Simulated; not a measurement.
Species: the hassium ion Hs4+. Configuration: [Rn] 5f14 6d3 7p1 (not the ground configuration). All-electron calculation, Dirac Kohn-Sham, PBE, spin-unpolarised, spherical densities, point nucleus; open shells fill j = l - 1/2 first. Program: a radial shooting solver on a logarithmic mesh with Libxc functionals.

X-ray form factor f0, the Fourier transform of the density (f0(0) = 104):

| sin(theta)/lambda (1/angstrom) | f0 (electrons) |
|---|---|
| 0.05 | 103.081 |
| 0.1 | 100.515 |
| 0.15 | 96.763 |
| 0.2 | 92.337 |
| 0.25 | 87.642 |
| 0.3 | 82.940 |
| 0.4 | 74.080 |
| 0.5 | 66.353 |
| 0.6 | 59.850 |
| 0.8 | 49.907 |
| 1 | 42.806 |
| 1.25 | 36.323 |
| 1.5 | 31.318 |
| 2 | 23.482 |

Run time: the calculation behind this took 0.28 s of wall time on one thread (processor not recorded).
